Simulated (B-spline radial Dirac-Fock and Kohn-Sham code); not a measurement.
## How the levels of astatine move as electrons are removed

These are calculated numbers from a B-spline atomic structure program; the model is Dirac-Fock (average of configuration) total-energy differences with a finite nucleus, the Breit interaction including its frequency dependence, and self-energy and vacuum-polarisation corrections. Each ion is free and in its tabulated ground configuration. Correlation and solid-state effects are left out.

Reference: At⁶³⁺, [Ar] 3d4, with 2p1/2 21366.7 eV, 2p3/2 18763.9 eV, 3s 8373.9 eV, 3p3/2 7432.3 eV, 3d 6984.3 eV, Kα1 (K-L3) 81649.0 eV, Kβ1 (K-M3) 92980.7 eV, Lℓ (L3-M1) 10390.0 eV. Shifts from it, in eV (a dash: the subshell is empty, belongs to an open shell averaged over j, or its hole state is left out as unreliable):

```csv
ion,configuration,2p1/2,2p3/2,3s,3p3/2,3d,Kα1,Kβ1,Lℓ
At⁶⁴⁺,[Ar] 3d3,+206.9,+203.8,+151.4,+148.0,+164.9,+8.88,+64.69,+52.38
At⁶⁵⁺,[Ar] 3d2,+416.0,+409.7,+304.0,+297.2,+331.5,+18.11,+130.58,+105.67
At⁶⁶⁺,[Ar] 3d1,+627.4,+617.7,+457.9,+447.8,+499.6,+27.70,+197.66,+159.86
At⁶⁷⁺,[Ne] 3s2 3p6,+840.9,+827.8,+612.9,+599.5,–,+37.65,+265.95,+214.95
```

Over this range L2 (2p1/2) moves by +840.9 eV and Kα1 by +37.6 eV: a line is a difference of two levels that shift in the same direction.
